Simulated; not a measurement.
Neutral calcium, 20 electrons, occupied as [Ar] 4s2 (the NIST ground configuration). All-electron calculation, scalar-relativistic Kohn-Sham, PBE, spin-polarised, spherical densities, finite nucleus; Fermi nuclear charge, rms radius 3.4776 fm. Program: a radial shooting solver on a logarithmic mesh with Libxc functionals.

Radial electron density D(r) = 4 pi r^2 rho(r):

```
   r/bohr * D(r) (the largest magnitude, 24.6, reaches the edge; | marks zero)
 0.003297 | *
 0.004328 | *
 0.005681 |   *
 0.007456 |     *
 0.009787 |         *
  0.01285 |              *
  0.01686 |                     *
  0.02213 |                              *
  0.02905 |                                       *
  0.03813 |                                               *
  0.05005 |                                                   *
   0.0657 |                                                  *
  0.08624 |                                           *
   0.1132 |                                      *
   0.1486 |                                       *
   0.1966 |                                                 *
    0.258 |                                                      *
   0.3387 |                                             *
   0.4446 |                           *
   0.5835 |              *
   0.7659 |              *
    1.005 |                *
     1.32 |             *
    1.732 |      *
    2.274 |  *
    2.984 | *
    3.917 |*
    5.141 |*
    6.749 *
    8.858 *
    11.63 *
```

D(r) has 3 maxima, at r = 0.0529, 0.254, 1.01 bohr, and minima at 0.123, 0.658 bohr, inside which lie 2.15, 10.33 electrons.

Time and hardware: the run behind this took 0.21 s on one thread (processor not recorded).
